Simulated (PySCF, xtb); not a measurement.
CH₅Ge₂N, SMILES [CH]1=[N][GeH2][GeH2]1.

GFN2-xTB (xtb) at its own geometry gives an orbital gap of 2.56 eV and a dipole moment of 2.22 D.

Geometry: B3LYP-D3(BJ)/def2-SVP. The structure was generated by enumeration, and PubChem lists no compound with its InChIKey, so it may never have been made.

Task: What does PBE/def2-TZVP (PySCF) give? (The exact figures need the calculation; the answer reports its results.)

Result: gap 3.39 eV (levels -5.37 and -1.98 eV), dipole 1.54 D.
